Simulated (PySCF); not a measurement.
## A series of derivatives of CCN[SiH2]CC

Parent skeleton `[CH3:1][CH2:2][NH:3][SiH2:4][CH2:5][CH3:6]`; one hydrogen on atom 5 is replaced by X. Hydrogens on one atom are averaged.

- shielding tensors at PBE0/pcSseg-1 (GIAO)
- geometry from GFN2-xTB
- program: PySCF 2.14.0 with density-fitted response routines
- rapidly exchanging positions averaged, single conformer, non-relativistic Hamiltonian, no solvent model

Chemical shifts δ = σref − σ; ¹³C and ²⁹Si and ¹H vs TMS; NH3 for ¹⁵N, all at this level.

Parent (X = H): C1 22.1, C2 42.9, N3 36.9, Si4 -30.3, C5 7.1, C6 9.1, H(C1) 1.09, H(C2) 2.94, H(Si4) 4.74 ppm. Effects are Δδ = δ(X) − δ(H), positive for deshielding.

**Question.** Order these by the shift of C5, most shielded first.
A. X = CH3
B. X = C2H5
C. X = OSiH3
D. X = ethynyl
E. X = COCH3
F. X = CF3

**Answer.** D (+4.3 ppm), A (+6.7 ppm), B (+18.0 ppm), F (+21.8 ppm), E (+32.3 ppm), C (+58.6 ppm).

Experimental scales use liquid or dissolved standards, which lie at an offset from isolated NH3 (liquid NH3: subtract about 20 ppm).

Time and hardware: 10 timed runs behind this (PBE0/pcSseg-1 NMR shielding; inputs of 19 to 26 atoms) took 17 s to 2 min of wall time each (median 84 s), on one thread of Arm Neoverse N1 or Intel Xeon 6975P-C. The hosts were shared with other jobs.
